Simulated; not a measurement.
The thallium ion Tl2+, 79 electrons, occupied as [Xe] 4f14 5d10 6s1 (the NIST ground configuration).

Calculated with a radial shooting solver on a logarithmic mesh with Libxc functionals: Dirac Kohn-Sham, LDA (Slater exchange, Perdew-Wang correlation), spin-unpolarised, spherical densities, point nucleus.

Energy parts (hartree):
| part | energy |
|---|---|
| total | -20276.8422 |
| kinetic | 23499.6776 |
| electron-nucleus | -51204.6887 |
| Hartree | 7798.4686 |
| exchange-correlation | -370.2997 |

Orbitals (lengths in bohr, moments of r in powers of bohr; r(max) is where P^2 peaks):
orbital  occ.  eigenvalue (hartree)       <r^4>   <1/r>   r(max)  small-component weight
1s1/2       2             -3139.903   3.762e-07   99.47  0.01003                9.52e-02
2s1/2       2             -559.1733  0.00005421   24.54  0.05838                2.19e-02
2p1/2       2             -536.8663  0.00003204   24.48  0.04280                2.20e-02
2p3/2       4             -461.0220  0.00005097   19.68  0.05041                1.94e-02
3s1/2       2             -133.9446    0.001964   8.997   0.1643                7.34e-03
3p1/2       2             -123.8786    0.001704   8.909   0.1531                7.30e-03
3p3/2       4             -107.0205    0.002398   7.654   0.1685                6.54e-03
3d3/2       4             -90.38138    0.001577   7.556   0.1309                6.44e-03
3d5/2       6             -86.77911    0.001747   7.275   0.1351                6.23e-03
4s1/2       2             -30.38098     0.04344   3.819   0.3695                2.52e-03
4p1/2       2             -26.04810     0.04598   3.710   0.3671                2.43e-03
4p3/2       4             -21.94005     0.06399   3.272   0.3987                2.13e-03
4d3/2       4             -14.86234     0.07466   3.075   0.3903                1.93e-03
4d5/2       6             -14.09600     0.08242   2.975   0.4000                1.86e-03
5s1/2       2              -5.47444       1.075   1.576   0.8080                6.67e-04
4f5/2       6              -4.94830      0.1337   2.625   0.3552                1.49e-03
4f7/2       8              -4.77913      0.1415   2.587   0.3597                1.46e-03
5p1/2       2              -4.01475       1.487   1.451   0.8489                5.80e-04
5p3/2       4              -3.26322       2.204   1.289   0.9277                4.87e-04
5d3/2       4              -1.27825       7.440  0.9855    1.095                2.95e-04
5d5/2       6              -1.19483       8.681  0.9468    1.130                2.75e-04
6s1/2       1              -0.94853       48.74  0.5652    1.996                1.04e-04
6p1/2       0              -0.65508       99.03  0.4714    2.329                7.28e-05
6p3/2       0              -0.58003       141.8  0.4261    2.573                6.13e-05
7s1/2       0              -0.31415        1242  0.2489    4.804                2.61e-05

The highest occupied level is 6s1/2 at -25.811 eV. For comparison, the ionisation energy in NIST's Atomic Spectra Database is 29.852 eV (measured). In exact Kohn-Sham theory the highest level is minus the ionisation energy, but local and semilocal functionals leave it too shallow, through self-interaction and a potential that decays too fast; potentials with the right tail come closer. Summed over all electrons, <r^2> = 44.14 bohr^2, which gives a Langevin (diamagnetic) susceptibility term of -35 x 10^-6 cm^3/mol. The density falls to 0.001 e/bohr^3 at r = 3.60 bohr.

Beside tabulated values, note that spin-unpolarised runs miss the spin-polarisation part of the exchange energy of open shells.

The calculation behind this took 0.18 s (wall time) on one thread (processor not recorded).
